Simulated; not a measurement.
A made-up structure of C$_{2}$H$_{6}$BN, closed shell:

B1  (-1.071, 1.319, -1.201)
C2  (-0.003, 0.435, -0.500)
N3  (-0.351, -0.320, 0.468)
C4  (0.652, -1.126, 1.101)
H5  (-0.765, 2.037, -2.107)
H6  (-2.200, 1.270, -0.819)
H7  (1.054, 0.445, -0.819)
H8  (0.348, -2.175, 1.039)
H9  (0.384, 1.365, -0.170)
H10  (1.657, -1.008, 0.671)
(Å)

It is relaxed with PBE-D4/def2-SVP and then PBE0-D4/def2-TZVP. Atoms count as bonded within 1.22 times the sum of their covalent radii (H–H: 0.88 Å). The end point is not checked to be a true minimum.

Q: Does its bonding change? (A judgement: the text doesn't fix the answer.)

A: By the calculation: No: no bond forms or breaks.

Where it ends: The first stage lowers the energy by 2.89 eV in 13 steps. It ends as C₂H₆BN ([BH2][CH2][N][CH2]):
```
10
angstrom
B -1.0029 1.1843 -1.2404
C 0.1494 0.8132 -0.2672
N -0.1562 -0.1820 0.7238
C 0.5257 -1.2386 0.7364
H -0.7559 1.9321 -2.1419
H -2.1159 0.7804 -1.0858
H 1.0894 0.6200 -0.8153
H 0.2962 -2.0142 1.4659
H 0.3196 1.7788 0.2471
H 1.3562 -1.4292 0.0408
```

Labels in which every atom is bracketed show which atoms are joined, not bond orders.

For scale, one of the runs: PBE0-D4/def2-TZVP relaxation, 160 basis functions, launched by `dft run in.yaml --threads 2 --pin off --events-out ev --progress --plain --max-ram 4352MiB`. Hardware: 2 CPU threads of an AMD EPYC 7B13, shared host. Wall time about 31 s.
